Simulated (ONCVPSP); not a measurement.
**Pseudopotentials across the periodic table**

Generated with ld1.x 7.5 (TM, RRKJ, ultrasoft, PAW), atompaw 4.2 or ONCVPSP 4.0.1. The cutoff is in Ry: for ld1.x and atompaw files where the sum of valence levels is converged to 10 mRy in a Bessel basis, for ONCV files where the hardest occupied wave has 1 mHa per electron of residual kinetic energy. The error is the largest all-electron minus pseudo excitation energy over each file’s own four to seven test configurations (ionisations up to +4, promotions, holes and added fractions of an electron), all of which were solved. The labels leave out finer settings (local radius, basis sizes, second energies), which also bear on the numbers. Spin-polarised tests are not counted. The rows are a selection from randomly drawn settings: files with unsolved tests, undetermined cutoffs or missed reference levels are left out.

A true bound ghost makes a file unfit for plane-wave use even where its test errors are small: the radial tests pick states by their node count and pass the ghost by.

```tsv
element	potential	cutoff (Ry)	largest error (meV)	bound ghosts
Ar	ONCV, PBE, scalar-relativistic, rc 1.25/1.00/1.00 (spd), local smoothed, core correction yes, reference 3s2 3p5, qcut 6.2/7.7/11.4, projectors 2/2/2	115	+78	none
Se	ONCV, PBE, scalar-relativistic, rc 1.45/0.80/0.95 (spd), local smoothed, core correction yes, reference 3p6 3d10 4s2 4p4, qcut 4.5/16.5/18.6, projectors 2/2/2	255	-38	s
Mo	ONCV, BLYP, scalar-relativistic, rc 1.55/1.75/1.55 (spd), local s, core correction no, reference 4s2 4p6 4d4.5, qcut 8.2/9.1/5.7, projectors 0/1/2	57	+359	none
Tc	ONCV, LDA (Perdew-Wang 92), scalar-relativistic, rc 2.05/1.55/1.60 (spd), local smoothed, core correction no, reference 4s2 4p6 4d5 5s2, qcut 5.7/7.9/6, projectors 2/2/2	58	-9.0	none
Pb	ONCV, PBE, scalar-relativistic, rc 1.75/2.85/2.00/0.60 (spdf), local smoothed, core correction yes, reference 4f14 5d10 6s2 6p2, qcut 2.9/2.3/8.1/32.1, projectors 1/2/2/2	809	-92	s, p, d
Cm	ONCV, LDA (Perdew-Zunger), scalar-relativistic, rc 2.00/2.15/4.00/1.45 (spdf), local smoothed, core correction no, reference 5f7 6s2 6p6 6d1 7s1, qcut 4.9/5.7/3.9/14, projectors 2/2/2/2	115	+55	s, d
Es	ONCV, LDA (Perdew-Wang 92), fully relativistic, rc 1.70/2.20/1.95/1.50 (spdf), local smoothed, core correction yes, reference 5f11 6s2 6p6 7s1 7p1, qcut 6.2/5.8/5.1/13.4, projectors 3/2/2/1	121	-20	s
```

Question: Fill in the row for Mg: ONCV, LDA (Perdew-Wang 92), scalar-relativistic, rc 1.10/0.60 (sp), local smoothed, core correction yes, reference 2s2 2p6 3s1.5, qcut 9.6/16.6, projectors 2/2.

Answer: cutoff 295 Ry, largest error -0.3 meV, bound ghosts: none.

Question: Fill in the row for Ar: ONCV, PBEsol, scalar-relativistic, rc 0.60/0.70 (sp), local smoothed, core correction yes, reference 2s2 2p6 3s2 3p6, qcut 22.1/20.7, projectors 2/3.

Answer: cutoff 347 Ry, largest error -395 meV, bound ghosts: none.

Cost: 9 timed runs behind this took 3.5 to 14 s of wall time each (median 4.9 s), on one thread (processor not recorded).
